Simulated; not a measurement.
Pa XXXIX, configuration [Kr] 4d10 4f7 (the NIST ground configuration). All-electron calculation, Dirac Kohn-Sham, PBE, spin-unpolarised, spherical densities, finite nucleus; open shells fill j = l - 1/2 first; Fermi nuclear charge, rms radius 5.6995 fm. Program: a radial shooting solver on a logarithmic mesh with Libxc functionals.

Radial electron density D(r) = 4 pi r^2 rho(r):

| r (bohr) | D(r) (e/bohr) |
|---|---|
| 0.0007009 | 13.32 |
| 0.0007903 | 15.72 |
| 0.000891 | 18.50 |
| 0.001005 | 21.72 |
| 0.001142 | 25.70 |
| 0.001287 | 29.98 |
| 0.001452 | 34.84 |
| 0.001637 | 40.34 |
| 0.001845 | 46.49 |
| 0.002081 | 53.32 |
| 0.002346 | 60.81 |
| 0.002645 | 68.93 |
| 0.002982 | 77.58 |
| 0.003362 | 86.64 |
| 0.003821 | 96.54 |
| 0.004309 | 105.8 |
| 0.004858 | 114.6 |
| 0.005477 | 122.8 |
| 0.006176 | 129.7 |
| 0.006963 | 135.2 |
| 0.007851 | 138.7 |
| 0.008852 | 140.1 |
| 0.009981 | 139.4 |
| 0.01125 | 136.7 |
| 0.01269 | 132.7 |
| 0.01442 | 128.0 |
| 0.01626 | 124.3 |
| 0.01833 | 122.8 |
| 0.02067 | 124.4 |
| 0.0233 | 129.9 |
| 0.02628 | 139.1 |
| 0.02963 | 150.6 |
| 0.0334 | 162.4 |
| 0.03766 | 171.4 |
| 0.04246 | 175.3 |
| 0.04826 | 172.2 |
| 0.05441 | 163.4 |
| 0.06135 | 152.3 |
| 0.06917 | 143.6 |
| 0.07799 | 141.3 |
| 0.08794 | 146.9 |
| 0.09915 | 157.2 |
| 0.1118 | 165.8 |
| 0.126 | 165.2 |
| 0.1421 | 152.3 |
| 0.1602 | 129.9 |
| 0.1821 | 105.4 |
| 0.2053 | 91.47 |
| 0.2315 | 89.91 |
| 0.261 | 96.13 |
| 0.2943 | 100.7 |
| 0.3318 | 95.52 |
| 0.3741 | 79.14 |
| 0.4218 | 56.26 |
| 0.4756 | 33.93 |
| 0.5363 | 17.18 |
| 0.6095 | 6.766 |
| 0.6872 | 2.290 |
| 0.7748 | 0.6198 |
| 0.8736 | 0.1310 |
| 0.985 | 0.02108 |
| 1.111 | 0.002508 |

D(r) has 4 maxima, at r = 0.00899, 0.0428, 0.118, 0.297 bohr, and minima at 0.0183, 0.0761, 0.221 bohr, inside which lie 2.06, 10.99, 30.13 electrons.

Run time: the calculation behind this needed 0.15 s of wall time on one thread (processor not recorded).
